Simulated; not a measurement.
Species: Am+. Configuration: [Rn] 5f7 7p1 (not the ground configuration).

Calculated with a radial shooting solver on a logarithmic mesh with Libxc functionals: scalar-relativistic Kohn-Sham, PBEsol, spin-polarised, spherical densities, point nucleus; open shells are filled with parallel spins first (spin-orbit coupling, left out, can overturn this in heavy ions).

Energy parts (eV):
| part | energy |
|---|---|
| total | -826764.14 |
| kinetic | 988006.48 |
| electron-nucleus | -2107025.06 |
| Hartree | 305680.56 |
| exchange-correlation | -13426.12 |

Orbitals (lengths in bohr, moments of r in powers of bohr):
| orbital | occ. | eigenvalue (eV) | <r^4> | <r> |
|---|---|---|---|---|
| 1s up | 1 | -125628.4 | 1.640e-07 | 0.01299 |
| 1s down | 1 | -125628.4 | 1.640e-07 | 0.01299 |
| 2s up | 1 | -23785.84 | 0.00002212 | 0.05453 |
| 2s down | 1 | -23785.81 | 0.00002212 | 0.05453 |
| 2p up | 3 | -19512.24 | 0.00002090 | 0.05132 |
| 2p down | 3 | -19512.21 | 0.00002090 | 0.05132 |
| 3s up | 1 | -6071.770 | 0.0007795 | 0.1408 |
| 3s down | 1 | -6071.056 | 0.0007794 | 0.1408 |
| 3p up | 3 | -4895.730 | 0.0009558 | 0.1459 |
| 3p down | 3 | -4894.982 | 0.0009556 | 0.1459 |
| 3d up | 5 | -3930.695 | 0.0007409 | 0.1329 |
| 3d down | 5 | -3930.103 | 0.0007408 | 0.1329 |
| 4s up | 1 | -1580.145 | 0.01549 | 0.3039 |
| 4s down | 1 | -1579.655 | 0.01549 | 0.3039 |
| 4p up | 3 | -1196.786 | 0.02193 | 0.3289 |
| 4p down | 3 | -1196.363 | 0.02192 | 0.3289 |
| 4d up | 5 | -830.2070 | 0.02729 | 0.3407 |
| 4d down | 5 | -829.7399 | 0.02725 | 0.3406 |
| 4f up | 7 | -447.9687 | 0.02983 | 0.3339 |
| 4f down | 7 | -447.2573 | 0.02971 | 0.3338 |
| 5s up | 1 | -361.2312 | 0.2690 | 0.6264 |
| 5s down | 1 | -358.9084 | 0.2661 | 0.6248 |
| 5p up | 3 | -241.0974 | 0.4503 | 0.7077 |
| 5p down | 3 | -238.0714 | 0.4447 | 0.7054 |
| 5d up | 5 | -119.8839 | 0.9071 | 0.8262 |
| 5d down | 5 | -116.1871 | 0.8981 | 0.8231 |
| 5f up | 7 | -11.5048 | 10.97 | 1.316 |
| 5f down | 0 | -7.8021 | 16.33 | 1.389 |
| 6s up | 1 | -59.9972 | 6.528 | 1.381 |
| 6s down | 1 | -56.2348 | 6.849 | 1.394 |
| 6p up | 3 | -31.6862 | 16.82 | 1.723 |
| 6p down | 3 | -28.8054 | 18.46 | 1.758 |
| 7p up | 1 | -6.1947 | 1057 | 4.920 |

The highest occupied level is 7p up at -6.195 eV. The configuration is held as typed, so some empty levels lie below it. The density falls to 0.001 e/bohr^3 at r = 4.80 bohr. Spin moment in Bohr magnetons: 8.

Time and hardware: the run behind this took 0.39 s of wall time on one thread (processor not recorded).
